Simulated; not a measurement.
# Relative stability

The two ends of one reaction step of C3H10Si, singlet (PBE0-D4/def2-TZVP).

A:

Si1  (-0.052, 1.095, 0.414)
C2  (1.016, -0.445, 0.544)
C3  (1.065, -1.273, -0.737)
H4  (0.505, 1.987, -0.645)
H5  (-0.005, 1.842, 1.704)
C6  (-1.829, 0.676, -0.002)
H7  (0.642, -1.052, 1.377)
H8  (2.026, -0.131, 0.833)
H9  (1.713, -2.147, -0.628)
H10  (1.445, -0.685, -1.577)
H11  (0.074, -1.637, -1.017)
H12  (-2.264, 0.023, 0.759)
H13  (-2.439, 1.580, -0.058)
H14  (-1.898, 0.166, -0.966)
(Å)

B:

```
14
angstrom
Si -0.5573 1.9994 0.2672
C 1.3077 -0.2518 0.3123
C 1.0970 -1.2554 -0.8011
H 1.0995 0.7807 -0.0616
H -0.4298 1.7934 1.7753
C -1.9250 0.7043 0.0126
H 0.6851 -0.4548 1.1832
H 2.3469 -0.2025 0.6449
H 1.3627 -2.2618 -0.4693
H 1.7110 -1.0195 -1.6725
H 0.0541 -1.2798 -1.1236
H -1.8169 -0.2181 0.5871
H -2.8363 1.1981 0.3843
H -2.0985 0.4678 -1.0388
```

Computed with an electronic-structure code (basis: def2-TZVPP); correlated methods freeze the cores. B3LYP uses VWN-RPA correlation.

Q: Which structure is lower at CCSD(T), and by how much? (An estimate is asked for; the value comes from the calculation.)

A: Computed: A, by 50.62 kcal/mol (electronic energy, against the other). By their contacts, A is C₃H₁₀Si (CC[SiH2]C) and B is a complex of CH₄Si ([CH3][SiH]) + C₂H₆ (CC).

All methods give the same order:

```csv
method,E(B) − E(A) (kcal/mol)
SPW92,50.74
PBE-D4,48.03
BLYP-D4,45.39
r2SCAN-D4,52.77
B97M-V,49.47
PBE0-D4,51.54
B3LYP-D4,48.66
r2SCAN0-D4,54.26
BHLYP-D4,52.18
CAM-B3LYP-D4,51.40
wB97X-V,53.59
wB97M-V,50.09
B2PLYP,50.85
PBE-QIDH,54.80
RPA on PBE,48.60
HF,53.38
MP2,54.23
CCSD,50.93
CCSD(T),50.62
```

The T1 diagnostic stays at or below 0.011. The restricted Hartree–Fock reference is unstable towards an unrestricted one at one or more of these structures.

Labels in which every atom is bracketed show which atoms are joined, not bond orders.

For scale, one of the runs: CCSD(T)/def2-TZVPP, 275 basis functions, launched by `dft run in.yaml --threads 4 --pin off --events-out ev --progress --plain --max-ram 9574MiB`. Time: 2.1 min of wall clock on 4 CPU threads of an Arm Neoverse V2; the host was shared. Peak host memory: 7.4 GiB.
